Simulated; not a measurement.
Reaction (ligand exchange at the Si–C bond): `FC(Cl)=C=C[SiH3]` + `C[O][Zn][OH]` → `C[O][Zn][O][SiH3]` + `C=C=C(F)Cl`

Program: an electronic-structure code. Geometries: PBE0-D4/def2-TZVP. ΔE: electronic, gas phase. CCSD(T)/CBS is the MP2 limit (def2-TZVPP, def2-QZVPP) plus CCSD(T) − MP2 in def2-TZVPP, frozen cores. Scalar relativity is left out up to krypton. One conformer a species, not always the lowest.

`FC(Cl)=C=C[SiH3]`:

Cartesian coordinates in Å:
```
F 0.371 2.195 -2.110
C 0.227 0.883 -1.937
Cl 0.851 -0.032 -3.240
C -0.340 0.363 -0.890
C -0.848 -0.178 0.178
Si 0.214 -0.624 1.655
H -1.921 -0.373 0.210
H -0.271 0.113 2.850
H 0.095 -2.081 1.922
H 1.621 -0.265 1.362
```

`C[O][Zn][OH]`:

Cartesian coordinates in Å:
```
C 1.248 -0.669 0.634
O 0.768 0.522 0.074
Zn -0.824 0.748 -0.649
O -2.334 1.072 -1.506
H 2.272 -0.498 0.984
H 1.282 -1.497 -0.087
H 0.658 -1.001 1.498
H -3.071 1.322 -0.947
```

`C[O][Zn][O][SiH3]`:

Cartesian coordinates in Å:
```
C -2.478 1.393 0.493
O -1.341 1.631 -0.292
Zn -0.022 0.499 -0.562
O 1.349 -0.513 -0.983
Si 2.457 -1.516 -0.348
H -2.235 1.203 1.547
H -3.078 0.548 0.128
H -3.112 2.285 0.458
H 3.554 -1.722 -1.331
H 1.861 -2.842 -0.018
H 3.045 -0.965 0.908
```

`C=C=C(F)Cl`:

Cartesian coordinates in Å:
```
C -0.066 -0.884 -1.055
C 0.043 -0.069 -0.050
C 0.133 0.752 0.950
F 1.195 0.810 1.750
Cl -1.082 1.872 1.389
H -0.496 -1.875 -0.936
H 0.272 -0.605 -2.049
```

| species | HF/def2-TZVPP energy (Eh) |
| --- | --- |
| `FC(Cl)=C=C[SiH3]` | -963.82828 |
| `C[O][Zn][OH]` | -1967.81968 |
| `C[O][Zn][O][SiH3]` | -2257.97933 |
| `C=C=C(F)Cl` | -673.71686 |

Work out ΔE.

ΔE = (-2257.97933) + (-673.71686) − (-963.82828) − (-1967.81968) = -0.04823 Eh = -30.3 kcal/mol. CCSD(T)/CBS gives -24.0 kcal/mol.

Largest T1 diagnostic among the species: 0.017.

In def2-TZVPP, CCSD(T) changes the Hartree–Fock value by +5.9 kcal/mol (the triples alone add +1.0 kcal/mol) and MP2 by +6.4 kcal/mol. From PBE to PBE0 (25 % exact exchange), in def2-TZVPP and without D4, ΔE moves by −2.2 kcal/mol.

Wall-clock times of runs on species here (7 to 11 atoms): PBE0-D4/def2-TZVPP single point (4 runs), 1.2 to 3.8 s each on 2 to 4 threads, plus one NVIDIA H100 GPU for one of the runs; MP2/def2-QZVPP single point (2 runs), 9 to 26 s each on 2 to 4 threads; CCSD(T)/def2-TZVPP single point (2 runs), 58 s to 1.7 min each on 2 to 4 threads; PBE0-D4/def2-TZVP vibrational analysis (3 runs), 61 s to 2 min each on 2 to 4 threads, plus one NVIDIA H100 GPU for one of the runs. They ran on various AMD EPYC and Arm Neoverse processors. The hosts and some GPUs were shared with other jobs. The program was a development build.
